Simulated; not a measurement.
Values are calculated unless marked as measured or tabulated.
Yb IV, 67 electrons, occupied as [Xe] 4f13.

Code: a radial shooting solver on a logarithmic mesh with Libxc functionals. Model: non-relativistic Kohn-Sham, PBEsol, spin-unpolarised, spherical densities, point nucleus; relativity is left out, which matters for an element this heavy.

Energy parts (eV):
total: -364352.87
kinetic: 364243.82
electron-nucleus: -865561.81
Hartree: 144442.34
exchange-correlation: -7477.22

Orbitals (lengths in bohr, moments of r in powers of bohr; r(max) is where P^2 peaks; r(90%) holds 90 % of the orbital's charge):
| orbital | occ. | eigenvalue (eV) | r(90%) | r(max) | <r> |
|---|---|---|---|---|---|
| 1s | 2 | -56769.66 | 0.0385 | 0.01436 | 0.02166 |
| 2s | 2 | -9234.569 | 0.141 | 0.07842 | 0.09175 |
| 2p | 6 | -8829.431 | 0.125 | 0.06093 | 0.07768 |
| 3s | 2 | -2089.919 | 0.342 | 0.2165 | 0.2344 |
| 3p | 6 | -1904.823 | 0.334 | 0.2044 | 0.2243 |
| 3d | 10 | -1559.602 | 0.306 | 0.1618 | 0.1975 |
| 4s | 2 | -424.7071 | 0.756 | 0.4901 | 0.5265 |
| 4p | 6 | -349.4308 | 0.780 | 0.4925 | 0.5363 |
| 4d | 10 | -213.3864 | 0.842 | 0.4927 | 0.5609 |
| 4f | 13 | -41.1262 | 1.19 | 0.4720 | 0.7033 |
| 5s | 2 | -75.6590 | 1.85 | 1.152 | 1.287 |
| 5p | 6 | -55.1492 | 2.09 | 1.254 | 1.435 |

The highest occupied level is 4f at -41.126 eV. The density falls to 0.001 e/bohr^3 at r = 3.11 bohr.

Timing: the run behind this took 0.16 s on one thread (processor not recorded).
